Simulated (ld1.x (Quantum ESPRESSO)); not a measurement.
## Logarithmic derivatives: selenium (Se), PAW

ld1.x (Quantum ESPRESSO) 7.5 input, shortened:

```
&input
   title='Se', zed=34., rel=1, dft='PBESOL', iswitch=3,
   config='[Ar] 3d10 4s2 4p4'
 /
 &inputp
   pseudotype=3, lpaw=.true., tm=.true., lloc=-1, rcloc=0.70,
   nlcc=.true., rcore=0.35,
   which_augfun='BESSEL', rmatch_augfun=0.50
 /
6
4S  1  0   2.00   0.00  1.25  1.40  0.0
4S  1  0   0.00  -0.80  1.25  1.40  0.0
4P  2  1   4.00   0.00  1.50  1.75  0.0
4P  2  1   0.00   0.15  1.50  1.75  0.0
3D  3  2  10.00   0.00  0.50  0.60  0.0
3D  3  2   0.00  -1.25  0.50  0.60  0.0
 &test
   configts(1)='3d10 4s2 4p4'
 /
```

The phase is arctan(r·u′/u) with u = r·R(r), unwrapped; energies in Ry, scanned from -6 to 5 Ry. A pole is an energy at which the radial function vanishes at the test radius. The pseudo phase is shifted by a multiple of π to meet the all-electron one at the reference energy, and phase errors are pseudo minus all-electron; the curves can meet again beyond the range given. Levels narrower than the energy grid can be missing from the lists of poles. Where the grid stepped over a known ghost or core level, its pole and its step of π were put in at the level’s energy.

Task: For each channel, where are the poles, and over which energies does the pseudopotential scatter like the atom?

Result:

```
channel  radius (bohr)  reference energy (Ry)  poles, all-electron  poles, pseudo  unbroken range about the reference energy with phases within 0.05 rad  phase error 1 Ry above the reference energy (rad)
      s           1.90                  -1.27                 1.46           1.45                                                        the whole range                                             -0.000
      p           1.90                  -0.48                 3.17    -2.56, 3.17                                                             above -2.6                                             -0.000
      d           1.90                  -3.90                -3.84          -3.84                                                        the whole range                                             +0.000
```

Note: ghost states, extra bound levels that the all-electron valence spectrum of the same l lacks: s at -418.5 eV, p at -34.8 eV. A true bound ghost makes a file unfit for plane-wave use.

Phases in the p channel:

```
E (Ry)  all-electron  pseudo
 -6.00         1.326   4.466
 -5.48         1.310   4.451
 -4.96         1.292   4.433
 -4.44         1.269   4.410
 -3.92         1.241   4.381
 -3.40         1.203   4.344
 -2.88         1.151   4.290
 -2.36         1.075   1.075
 -1.84         0.952   0.952
 -1.32         0.729   0.729
 -0.80         0.285   0.284
 -0.28        -0.414  -0.414
  0.24        -0.940  -0.940
  0.76        -1.206  -1.206
  1.28        -1.350  -1.350
  1.80        -1.439  -1.439
  2.32        -1.500  -1.500
  2.84        -1.546  -1.546
  3.36        -1.584  -1.584
  3.88        -1.616  -1.617
  4.40        -1.646  -1.646
  4.92        -1.675  -1.676
```

Cost: the run behind this took 2.3 s on one thread (processor not recorded).
